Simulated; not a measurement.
Reaction (atomization): `CO[SiH2]CO` → 2 C• + 8 H• + 2 O• + Si•

Calculated with an electronic-structure code (gas phase, PBE0-D4/def2-TZVP geometries, no zero-point term in ΔE). CBS: MP2 limit from def2 TZ/QZ plus the TZ coupled-cluster correction, frozen cores. This one scheme is used for every species, atoms too. For atomizations the MP2-based limit and the directly extrapolated one differ by several kJ/mol either way, and by 10 to 25 for some Ge, Se and Sn compounds, so smaller differences from it don't rank the levels. DFT in def2-TZVPP. HSE06 is defined as in plane-wave codes. No spin–orbit coupling; open shells (•) take unrestricted orbitals. Spin–orbit coupling would lower the free atoms: a little for C, O, Si. Each species was taken in one conformer, which may not be the lowest.

```csv
level,ΔE (kJ/mol)
PBE0-D4,4745.1
HSE06,4730.0
MP2/def2-SVP,4524.4
CCSD/def2-SVP,4444.2
```

(1) What does CCSD(T)/CBS give? (An estimate is asked.)

Largest T1 diagnostic among the species: 0.012.

Results:

(1) The program gave: +4775.5 kJ/mol. The listed levels differ from it by -30.4, -45.5, -251.1, -331.3 kJ/mol.

In def2-TZVPP, CCSD(T) changes the Hartree–Fock value by +1198.0 kJ/mol (the triples alone add +62.6 kJ/mol) and MP2 changes it by +1260.8 kJ/mol; breaking electron pairs costs correlation energy, which Hartree–Fock lacks. From BLYP to BHLYP (50 % exact exchange), in def2-TZVPP and without D4, ΔE moves by −104.7 kJ/mol: exact exchange takes away binding that semilocal exchange gives to molecules.

Wall-clock times of runs on species here (13 atoms): PBE0-D4/def2-TZVPP single point, 2.7 s; CCSD(T)/def2-SVP single point, 6 s; PBE0-D4/def2-TZVP relaxation, 37 s; PBE0-D4/def2-TZVP vibrational analysis, 2.6 min; CCSD(T)/def2-TZVPP single point, 3.2 min. They ran on 4 threads of Arm Neoverse V2. The hosts were shared, so the times are rough. The program was a development build.
